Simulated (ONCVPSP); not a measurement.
**Sb (Z = 51): ONCV pseudisation with PBE, scalar-relativistic reference atom.**

| Quantity | Value |
| --- | --- |
| Element | antimony |
| Generator | ONCVPSP 4.0.1 |
| Type | optimised norm-conserving Vanderbilt (ONCV) |
| Functional | PBE |
| Relativity | scalar-relativistic |
| Frozen core | [Ar] 3d10 4s2 |
| Valence charge | 21 |
| Reference configuration | 4p6 4d10 5s2 5p3 |
| Partial waves | 5s: rc 1.90 bohr, ncon 5, nbas 8, qcut 4.3 1/bohr, 1 projector; 4p+5p: rc 1.60 bohr, ncon 4, nbas 7, qcut 9.1 1/bohr, 2 projectors; 4d: rc 1.60 bohr, ncon 4, nbas 9, qcut 10.8 1/bohr, 2 projectors, debl 3.1 Ha |
| Local potential | polynomial inside 1.00 bohr (lpopt 5, dvloc0 0 Ha) |
| Core correction | Teter function, fcfact 2.5, rcfact 1 |

Task: Does this generation succeed?

Result: No. ONCVPSP 4.0.1 stopped with "ERROR pspot: first pseudo wave function has node, program will stop": the optimised pseudo-wave of the first projector has a node, so the radial equation cannot be inverted for a potential. It happened in the s channel.

Time and hardware: the ONCVPSP run behind this lasted 0.17 s of wall time on one thread (processor not recorded).
